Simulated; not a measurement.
Reaction (formal exchange of groups at a Zn–Se bond): `[OH][Zn][SeH]` + `CCl` → `[OH][Zn][CH2]Cl` + H₂Se

Gas-phase electronic energies from the program, PBE0-D4/def2-TZVP geometries. CCSD(T)/CBS adds triple-zeta CCSD(T) − MP2 to the extrapolated MP2 energy (def2 sets, frozen cores). This one scheme is used for every species. DFT in def2-TZVPP. B3LYP here is the variant with VWN-RPA as its local correlation; programs differ in this. For Se outer-core shells are correlated without core-valence functions, which leaves a few kJ/mol of doubt a bond. Scalar relativity is left out up to krypton. One conformer a species, not always the lowest.

`[OH][Zn][SeH]`:

```xyz
5

O    -0.126   -1.170    1.519
Zn    0.184    0.052    0.269
Se    0.723    1.576   -1.328
H    -0.996   -1.141    1.921
H     0.215    0.684   -2.381
```

`CCl`:

Z-matrix (Å, degrees):
```
C
Cl 1 1.773
H 1 1.088 2 108.6
H 1 1.087 2 108.7 3 -120.0
H 1 1.088 2 108.7 3 120.0
```

`[OH][Zn][CH2]Cl`:

Cartesian coordinates in Å:
```
O -1.734 -1.819 0.178
Zn -0.437 -0.613 0.113
C 1.022 0.654 0.098
Cl 0.443 2.155 -0.706
H -2.532 -1.621 -0.314
H 1.353 0.938 1.096
H 1.886 0.306 -0.466
```

H₂Se:

Cartesian coordinates in Å:
```
Se -0.411 -0.167 0.521
H -0.187 1.055 -0.259
H 0.598 -0.888 -0.262
```

(1) Is it downhill or uphill in electronic energy at CCSD(T)/CBS, and by how much? (Best estimate.)

(2) What do these levels give: LDA (SPW92), B3LYP-D4, ωB97X-V, CAM-B3LYP, CCSD/def2-TZVPP, HF/def2-QZVPP? (Best estimate.)

Largest T1 diagnostic among the species: 0.015.

Answers

(1) Computed: Uphill: ΔE = +131.7 kJ/mol.

(2) The calculation gave: LDA (SPW92) 115.1, B3LYP-D4 126.1, ωB97X-V 126.6, CAM-B3LYP 126.0, CCSD/def2-TZVPP 126.4, HF/def2-QZVPP 153.8 kJ/mol.

From PBE to PBE0 (25 % exact exchange), in def2-TZVPP and without D4, ΔE moves by +8.4 kJ/mol. Leaving LDA and LC-ωPBE aside and taking each functional with its dispersion term where it has one, the values, not all of them listed here, spread over 17.8 kJ/mol, from BLYP-D4 to BHLYP-D4. LDA lies −6.6 kJ/mol from PBE without D4. At CCSD(T), def2-SVP lies −5.2 kJ/mol from the extrapolated value and def2-TZVPP −8.4 kJ/mol.

Wall-clock times of runs on species here (3 to 7 atoms): CCSD(T)/def2-SVP single point (2 runs), 0.45 to 0.51 s each; CCSD(T)/def2-TZVPP single point (2 runs), 1.4 to 3 s each; BHLYP-D4/def2-TZVPP single point (4 runs), 0.55 to 5.5 s each; B3LYP-D4/def2-TZVPP single point (4 runs), 0.81 to 7 s each; CCSD(T)/def2-QZVPP single point (2 runs), 7.5 to 28 s each; PBE0-D4/def2-TZVP vibrational analysis (4 runs), 4.5 s to 2.5 min each. They ran on 2 threads of various AMD EPYC and Arm Neoverse processors (where recorded). Some hosts were shared with other jobs. The program was a development build.
